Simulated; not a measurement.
Values are calculated unless marked as measured or tabulated.
All-electron atom: Cd4+ in [Ar] 3d10 4s1.75 4p6 4d8 5d0.25 (fractional occupations, a model configuration). Code: a radial shooting solver on a logarithmic mesh with Libxc functionals. Model: non-relativistic Kohn-Sham, r2SCAN, spin-polarised, spherical densities, point nucleus; open shells are filled with parallel spins first (spin-orbit coupling, left out, can overturn this in heavy ions); meta-GGA in the generalised Kohn-Sham scheme; relativity is left out, which matters for an element this heavy.

Unscreened Slater integrals over Kohn-Sham orbitals (cm^-1). They are taken over the spin-up orbitals.

integral    value
F0(5d,5d)   60661
F2(5d,5d)   33188
F4(5d,5d)   22682
F0(5d,4d)   77139
F2(5d,4d)   17349
F4(5d,4d)  7706.9
G0(5d,4d)  4413.7
G2(5d,4d)  5323.4
G4(5d,4d)  4325.7
F0(5d,4p)   78407
F2(5d,4p)   14997
G1(5d,4p)  6398.6
G3(5d,4p)  4850.3
F0(5d,4s)   78828
G2(5d,4s)  5986.7
F0(4d,4d)  175890
F2(4d,4d)   89541
F4(4d,4d)   59302
F0(4d,4p)  189580
F2(4d,4p)   96573
G1(4d,4p)  122740
G3(4d,4p)   75903
F0(4d,4s)  193970
G2(4d,4s)   93359
F0(4p,4p)  207070
F2(4p,4p)  109350
F0(4p,4s)  212840
G1(4p,4s)  145930
F0(4s,4s)  219180

Derived for the open shells (J is the average intra-shell exchange parameter used in DFT+U). 4d: Racah B = F2/49 - 5 F4/441 = 1155 cm^-1, C = 35 F4/441 = 4707 cm^-1, C/B = 4.07, F4/F2 = 0.662, J = (F2 + F4)/14 = 10630 cm^-1. 5d: Racah B = F2/49 - 5 F4/441 = 420.1 cm^-1, C = 35 F4/441 = 1800 cm^-1, C/B = 4.28, F4/F2 = 0.683, J = (F2 + F4)/14 = 3991 cm^-1.

The calculation behind this took 0.21 s (wall time) on one thread of Arm Neoverse N1. The host was shared, so the time is rough.
